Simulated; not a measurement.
A structure relaxed at PBE-D4/def2-SVP, charge 0, singlet:

Cartesian coordinates in Å:
```
Ge 1.334 -1.547 0.065
C -0.559 -1.084 -0.355
C -1.475 -0.152 -0.425
C 0.351 1.457 0.370
C 1.139 0.411 0.383
C -0.790 0.916 -0.038
```

**Question.** Give its formula and point group.

**Answer.** GeC5. Point group C2v (tolerance 0.1 Å).

**Question.** Summarise the bond lengths by kind (pairs closer than 1.2 times the sum of covalent radii, bridged metal pairs left out).

**Answer.** 4 × C–C 1.31 to 1.33 Å; 2 × C–Ge 1.99 Å.

The restricted singlet is unstable towards broken spin symmetry in Hartree–Fock (as tested in another run); at PBE-D4/def2-SVP this wasn't settled. Another isomer (singlet) lies 0.63 eV lower at PBE0-D4/def2-TZVP; other spin states weren't run for this one.

Cost: the PBE-D4/def2-SVP relaxation behind this (6 atoms in its input) took 16 s (wall time) on 4 threads of Arm Neoverse V1. The host was shared, so the time is rough. The program was a development build.
